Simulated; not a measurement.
One change: `C[CH]([SiH3])[AlH][AlH2]` becomes `C[CH]([SiH3])[SnH3]`.

PBE0-D4/def2-TZVP geometries, multiplicity 1. Each molecule was computed in one conformer, which needn't be the lowest.

Elements past krypton have def2 core potentials.

| property | `C[CH]([SiH3])[AlH][AlH2]` |
| --- | --- |
| size of the dipole moment (B3LYP/def2-TZVPP) / D | 1.09 |
| HOMO–LUMO gap (PBE0/def2-TZVPP) / eV | 4.66 |
| LUMO energy (PBE/def2-TZVPP) / eV | -2.84 |
| HOMO–LUMO gap (ωB97M-V/def2-TZVPP) / eV | 8.20 |
| HOMO–LUMO gap (B3LYP/def2-TZVPP) / eV | 4.32 |
| HOMO energy (B3LYP/def2-TZVPP) / eV | -6.56 |

Task: Give the same properties after the change, and the shifts. (Best estimate.)

Result: Computed: 
```
                                        property  `C[CH]([SiH3])[SnH3]`  shift
size of the dipole moment (B3LYP/def2-TZVPP) / D                   0.95  -0.14
            HOMO–LUMO gap (PBE0/def2-TZVPP) / eV                   7.79   3.13
               LUMO energy (PBE/def2-TZVPP) / eV                  -0.74   2.10
         HOMO–LUMO gap (ωB97M-V/def2-TZVPP) / eV                  11.31   3.11
           HOMO–LUMO gap (B3LYP/def2-TZVPP) / eV                   7.37   3.05
             HOMO energy (B3LYP/def2-TZVPP) / eV                  -7.57  -1.01
```

With PBE0 the HOMO falls by 1.02 eV and the LUMO rises by 2.11 eV, so the gap widens by about 3.13 eV. PBE moves the HOMO by -0.91 eV and ωB97M-V by -1.21 eV. Dipoles are sizes alone; their direction can turn.

B3LYP here is the variant with VWN-RPA as its local correlation; programs differ in this.

Positive LUMOs are unbound, so they and the gaps depend on the basis.

Wall-clock times of runs on species here (14 to 15 atoms): PBE0-D4/def2-TZVPP single point (2 runs), 3 to 4.4 s each on 2 to 4 threads, plus one NVIDIA H100 GPU for one of the runs; PBE0-D4/def2-TZVP relaxation (2 runs), 27 s to 2.4 min each on 2 to 4 threads, plus one NVIDIA H100 GPU for one of the runs. They ran on AMD EPYC 7R13 or Arm Neoverse V2. The hosts and some GPUs were shared, and the program was a development build.
